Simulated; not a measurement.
Species: the iridium ion Ir10+. Configuration: [Kr] 4d10 4f14 5s1 5p6 (not the ground configuration). All-electron calculation, scalar-relativistic Kohn-Sham, LDA (Slater exchange, Perdew-Wang correlation), spin-polarised, spherical densities, finite nucleus; open shells are filled with parallel spins first (spin-orbit coupling, left out, can overturn this in heavy ions); Fermi nuclear charge, rms radius 5.4032 fm. Program: a radial shooting solver on a logarithmic mesh with Libxc functionals.

Unscreened Slater integrals over Kohn-Sham orbitals (cm^-1). They are taken over the spin-up orbitals.

| integral | value |
|---|---|
| F0(5p,5p) | 189710 |
| F2(5p,5p) | 103490 |
| F0(5p,4f) | 230490 |
| F2(5p,4f) | 75709 |
| G2(5p,4f) | 29619 |
| G4(5p,4f) | 25256 |
| F0(5p,5s) | 199180 |
| G1(5p,5s) | 134820 |
| F0(5p,4d) | 234040 |
| F2(5p,4d) | 71316 |
| G1(5p,4d) | 20062 |
| G3(5p,4d) | 19997 |
| F0(4f,4f) | 383020 |
| F2(4f,4f) | 189730 |
| F4(4f,4f) | 120670 |
| F6(4f,4f) | 87295 |
| F0(4f,5s) | 251160 |
| G3(4f,5s) | 36170 |
| F0(4f,4d) | 395870 |
| F2(4f,4d) | 194840 |
| F4(4f,4d) | 125600 |
| G1(4f,4d) | 224240 |
| G3(4f,4d) | 144240 |
| G5(4f,4d) | 102940 |
| F0(5s,5s) | 210890 |
| F0(5s,4d) | 255690 |
| G2(5s,4d) | 28044 |
| F0(4d,4d) | 413640 |
| F2(4d,4d) | 210360 |
| F4(4d,4d) | 141140 |

Run time: the calculation behind this took 0.31 s of wall time on one thread (processor not recorded).
